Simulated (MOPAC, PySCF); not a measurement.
C$_{3}$H$_{3}$NO, SMILES `[C-]#[N+]C(C)=O`, neutral singlet in the gas phase. 

Cartesian coordinates (Å):
```xyz
8

C      2.4282    -0.9007     0.0760
N      1.4902    -0.2026     0.0106
C      0.3296     0.6118    -0.0661
C     -0.9428    -0.1730     0.0245
O      0.4318     1.7950    -0.1892
H     -0.9677    -0.7232     0.9673
H     -1.7915     0.5022    -0.0424
H     -0.9778    -0.9096    -0.7807
```
Charge 0, multiplicity 1.

All levels are single points at this geometry (B3LYP-D3(BJ)/def2-TZVP); Pople sets use spherical d functions. Orbital energies aren't observables, and empty levels follow the basis.

```json
[
 {"level": "TPSSh-D3(BJ)/def2-TZVP in PySCF", "HOMO (eV)": "-7.94", "LUMO (eV)": "-2.63", "gap (eV)": "5.31", "dipole (D)": "3.37", "vertical IE, Delta-SCF (eV)": "10.82"},
 {"level": "B3LYP/3-21G in PySCF", "HOMO (eV)": "-8.02", "LUMO (eV)": "-1.78", "gap (eV)": "6.23", "dipole (D)": "3.14", "vertical IE, Delta-SCF (eV)": "–"},
 {"level": "BP86/6-31G* in PySCF", "HOMO (eV)": "-6.88", "LUMO (eV)": "-2.92", "gap (eV)": "3.96", "dipole (D)": "3.19", "vertical IE, Delta-SCF (eV)": "–"},
 {"level": "PBE/6-31G* in PySCF", "HOMO (eV)": "-6.74", "LUMO (eV)": "-2.82", "gap (eV)": "3.93", "dipole (D)": "3.18", "vertical IE, Delta-SCF (eV)": "10.34"},
 {"level": "SVWN5/6-31G* in PySCF", "HOMO (eV)": "-6.86", "LUMO (eV)": "-3.05", "gap (eV)": "3.81", "dipole (D)": "3.26", "vertical IE, Delta-SCF (eV)": "10.51"},
 {"level": "PM3 in MOPAC", "HOMO (eV)": "-11.70", "LUMO (eV)": "-0.32", "gap (eV)": "11.38", "dipole (D)": "3.24", "vertical IE, Delta-SCF (eV)": "–"}
]
```
